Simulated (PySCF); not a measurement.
## [La(NC)2]+ relaxed at several levels

Computed with PySCF 2.14.0, PBE0, def2-SVP on the ligands, density fitting, scalar-relativistic core potentials, no spin-orbit coupling, vacuum. Each row is relaxed at its own level from the same template. Distances are means of the shortest metal–ligand contacts, charges and spins Mulliken's; removal energies are rigid, with the ligand's formal charge and no counterpoise, so too large; for an anion taken off a cation in vacuum most of it is the attraction of opposite charges, and multiply charged cations can part far more cheaply with an electron moved from ligand to metal. lcecp potentials hold a fixed number of 4f electrons in the core, out of states, spins and gaps. Ligands: NC cyanide bound by N.

| level | basis on the metal | point group | M–NC (Å) | charge on M (e) | HOMO–LUMO gap (eV) | removal of one NC (eV) | strongest infrared band, degenerate modes summed (cm⁻¹) | unstable modes (below −25 cm⁻¹) |
| --- | --- | --- | --- | --- | --- | --- | --- | --- |
| PBE0 | lcecp-1-SVP with ECP46 | C2v | 2.226 | 1.68 | – | 13.11 | 2054 | 0 |

What does the calculation give for PBE0, def2-SVP with ECP46?

point group: C2v, M–NC (Å): 2.243, charge on M (e): 1.59, HOMO–LUMO gap (eV): 4.58, removal of one NC (eV): 13.08, strongest infrared band, degenerate modes summed (cm⁻¹): 2061, unstable modes (below −25 cm⁻¹): 0.
```xyz
5

La    0.0000    0.0000   -0.6531
N     1.8375    0.0000    0.6327
C     2.8042    0.0000    1.3372
N    -1.8375    0.0000    0.6327
C    -2.8042    0.0000    1.3372
```

One start shape was tried for each, so a minimum needn't be the lowest isomer.

Time and hardware: 8 timed runs behind this (inputs of 5 atoms) took 0.5 to 40 s of wall time each (median 20 s), on 2 threads of Arm Neoverse V1. The hosts were shared, so the times are rough.
